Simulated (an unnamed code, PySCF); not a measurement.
Stretching the Sn1–H2 bond in BrHSn (SMILES [Br][SnH]) (multiplicity 1 held, fragments rigid). Energies count from the point at 1.785 Å.
Geometry at that point (charge 0, multiplicity 1):
```xyz
3

Sn    -0.57961    -0.48360     0.71178
H     -1.73459    -1.05599    -0.52275
Br     0.87757     0.72103    -1.00189
```

Restricted levels (R-, RO-) in cc, def2 and unpolarised 6-31G sets keep to the state of the molecule at rest. U- levels take the lowest unrestricted solution at each point, which mixes spins at long bonds. Active spaces are followed from a long bond inwards. Curves can end on different states.

Frozen-core correlation. Filled d and f shells under p-block atoms count as core. Rows in 3-21G carry no dispersion term and start afresh at each structure; the Pople sets are all-electron and without relativity.

The values were computed with the unnamed code (Gaussian orbitals); PySCF for 3-21G rows. Values without a source in brackets are computed. In def2 rows elements past Kr take small-core potentials, without spin–orbit coupling.

| level | energy at R = 5.712 Å (kcal/mol) |
|---|---|
| R-HF/3-21G | 145.40 |
| R-B3LYP/def2-TZVPP | 94.46 |
| R-SCS-MP2/def2-TZVPP | 82.03 |
| U-SCS-MP2/def2-TZVPP | 63.04 |
| R-CCSD/def2-TZVPP | 72.54 |
| CASSCF(2,2)/def2-TZVPP | 56.44 |
| SC-NEVPT2 on CASSCF(2,2)/def2-TZVPP | ___ |
| FIC-MRCISD on CASSCF(2,2)/def2-TZVPP | 63.02 |
| FIC-MRCISD+Q on CASSCF(2,2)/def2-TZVPP | 63.89 |

At this length R-CCSD ends too high (72.54 kcal/mol), which is a failure of coupled cluster on a closed-shell reference for a broken bond and not the bond's true energy.

Q: Complete the blanks.

A: 
- SC-NEVPT2 on CASSCF(2,2)/def2-TZVPP, energy at R = 5.712 Å (kcal/mol): 59.94

Doubts at one or more of the structures used: a restricted determinant that unrestricted orbitals would lower (R-HF/3-21G, R-B3LYP/def2-TZVPP, R-SCS-MP2/def2-TZVPP, R-CCSD/def2-TZVPP); a spin-contaminated determinant (U-SCS-MP2/def2-TZVPP); other coupled-cluster roots lie near (R-CCSD/def2-TZVPP); T1 above 0.05 (R-CCSD/def2-TZVPP).

The unnamed code is an electronic-structure program.
